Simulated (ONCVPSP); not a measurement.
**Plane-wave convergence, ONCV potential for Ra (Z = 88)**

ONCVPSP 4.0.1 input, shortened (lines: element, Z, core and valence counts, functional; n l f; lmax; l rc ep ncon nbas qcut; lloc lpopt rc5 dvloc0; l nproj debl; icmod fcfact rcfact), PBE, scalar-relativistic:

```
  Ra 88.00   13    3        4      upf
    1    0    2.00
    2    0    2.00
    2    1    6.00
    3    0    2.00
    3    1    6.00
    3    2   10.00
    4    0    2.00
    4    1    6.00
    4    2   10.00
    4    3   14.00
    5    0    2.00
    5    1    6.00
    5    2   10.00
    6    0    2.00
    6    1    6.00
    7    0    0.50
    2
    0    2.55    0.00    4    7    4.70
    1    3.30    0.00    4    8    4.90
    2    2.55    0.05    4    7    3.70
    2    5    2.55    0.00
    0    2    2.40
    1    2    1.40
    2    0    1.10
    3    3.50    1.70
```

In the p channel the program set the typed energies aside and used -0.931, 0.050 Ha.

For each optimised wave give the share of its norm inside rc, the residual kinetic energy above qcut (Ha) and the cutoffs (Ha) for errors of 10, 1, 0.1 and 0.01 mHa per electron.

```
         wave  norm inside rc  residual KE  10 mHa  1 mHa  0.1 mHa  0.01 mHa
           6s           0.936      5.0e-06     5.9    8.0      9.3      11.2
           7s           0.088      9.0e-06     5.1    7.7      9.4      11.6
           6p           0.945      7.1e-09     2.6    3.8      6.7       8.4
p projector 2           0.108      4.3e-08     2.3    3.8      7.4       9.1
d projector 1           0.155      1.3e-04     2.5    3.6      7.3      22.4
```

The occupied waves need 8.0 Ha and 9.4 Ha for 1 and 0.1 mHa.

Timing: the ONCVPSP run behind this took 3.5 s of wall time on one thread (processor not recorded).
